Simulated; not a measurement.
Reactions of CH9BSiSn, SMILES `C[B]([SiH3])[SnH3]`.

Gas-phase electronic energies from the program, PBE0-D4/def2-TZVP geometries. CCSD(T)/CBS adds triple-zeta CCSD(T) − MP2 to the extrapolated MP2 energy (def2 sets, frozen cores). This one scheme is used for every species. DFT in def2-TZVPP. Elements past krypton have def2 core potentials. For I, Sn outer-core shells are correlated without core-valence functions, which leaves a few kJ/mol of doubt a bond. Each species was taken in one conformer, which may not be the lowest. Close contacts that the SMILES don't draw, and that count in the energies: Cl···B 2.32 Å in `CB([SiH3])CCl`.

| reaction | HF/CBS(def2) (eV) | CCSD/CBS(def2) (eV) | PBE-D4 (eV) | CCSD(T)/CBS(def2) (eV) |
| --- | --- | --- | --- | --- |
| `C[B]([SiH3])[SnH3]` + `CC[SiH2][SiH3]` → `CCB(C)[SiH3]` + `[SiH3][SiH2][SnH3]` | -0.50 | -0.47 | -0.51 | -0.46 |
| `C[B]([SiH3])[SnH3]` + `C=CF` → `C=[CH][SnH3]` + `CB(F)[SiH3]` | -2.16 | -2.05 | -1.84 | -2.04 |
| `C[B]([SiH3])[SnH3]` + `ClCI` → `[SnH3][I]` + `CB([SiH3])CCl` | -2.09 | -1.90 | -1.82 | -1.88 |
| `C[B]([SiH3])[SnH3]` + `BOBF` → `BOB[SiH3]` + `C[B](F)[SnH3]` | 0.24 | 0.29 | 0.26 | 0.29 |
| `C[B]([SiH3])[SnH3]` + `CSBO` → `OBS[SiH3]` + `C[B](C)[SnH3]` | -1.32 | -1.31 | -1.24 | -1.31 |
| `C[B]([SiH3])[SnH3]` + `FBO[SiH3]` → `C[B](F)[SnH3]` + `[SiH3]BO[SiH3]` | 0.24 | 0.26 | 0.20 | 0.26 |
| `C[B]([SiH3])[SnH3]` + `CCl` → `CB([SiH3])CCl` + `[SnH4]` | -0.05 | -0.05 | -0.15 | -0.08 |

Largest T1 diagnostic: 0.014, for `[SiH3]BO[SiH3]`.

Wall times of runs on species here (5 to 16 atoms): PBE-D4/def2-TZVPP single point (20 runs), 0.71 to 5.5 s each; PBE0-D4/def2-TZVP vibrational analysis (15 runs), 16 s to 3.1 min each. They ran on 2 to 4 threads of various AMD EPYC, Arm Neoverse and Intel Xeon processors (where recorded). Some hosts were shared, and the program was a development build.
